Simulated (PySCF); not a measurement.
Mean harmonic wavenumber (cm⁻¹) of eight silicon and germanium compounds: PBE-D3(BJ) beside r2SCAN-D4, computed with PySCF for isolated molecules in the bases named; differences from unrounded values. The eight are the first of their class met in an unordered collection, after screening for sound electronic states; none was chosen by its value. Each level has its own optimised geometry.

| molecule | basis | r2SCAN-D4 |
|---|---|---|
| C2H8FNSi2, SMILES N[Si@H]1[SiH2]C[C@@H]1F | def2-SVP | 1197 |
| SiH₂Br₂, SMILES Br[SiH2]Br | def2-SVP | 948 |
| C2H9NSi, SMILES [SiH3]N(C)C | def2-SVP | 1418 |
| C2H6N2Si2, SMILES N1[SiH2][SiH2]C=NC=1 | def2-SVP | 1112 |
| C₄H₉NSi, SMILES [SiH3]N1CC=CC1 | def2-SVP | 1339 |
| C3H9FOSi, SMILES CO[Si@@H](C)CF | def2-SVP | 1320 |
| C₂H₅F₂NSi, SMILES C/C=N/[SiH](F)F | def2-SVP | 1196 |
| C3H7NSi, SMILES NC=C=C[SiH3] | def2-SVP | 1294 |

Problem. Estimate the PBE-D3(BJ) values and say how PBE-D3(BJ) differs from r2SCAN-D4 over the set. (The exact figures need the calculation; the answer reports its results.)

Solution. 
```json
[
 {"molecule": "C2H8FNSi2, SMILES N[Si@H]1[SiH2]C[C@@H]1F", "PBE-D3(BJ)": "1167", "difference": "-30"},
 {"molecule": "SiH₂Br₂, SMILES Br[SiH2]Br", "PBE-D3(BJ)": "918", "difference": "-31"},
 {"molecule": "C2H9NSi, SMILES [SiH3]N(C)C", "PBE-D3(BJ)": "1380", "difference": "-38"},
 {"molecule": "C2H6N2Si2, SMILES N1[SiH2][SiH2]C=NC=1", "PBE-D3(BJ)": "1081", "difference": "-31"},
 {"molecule": "C₄H₉NSi, SMILES [SiH3]N1CC=CC1", "PBE-D3(BJ)": "1304", "difference": "-35"},
 {"molecule": "C3H9FOSi, SMILES CO[Si@@H](C)CF", "PBE-D3(BJ)": "1285", "difference": "-34"},
 {"molecule": "C₂H₅F₂NSi, SMILES C/C=N/[SiH](F)F", "PBE-D3(BJ)": "1164", "difference": "-32"},
 {"molecule": "C3H7NSi, SMILES NC=C=C[SiH3]", "PBE-D3(BJ)": "1259", "difference": "-35"}
]
```
PBE-D3(BJ) lies below r2SCAN-D4 in 8 and above it in 0 of the eight; the mean signed difference is -33 and the largest -38 cm⁻¹.
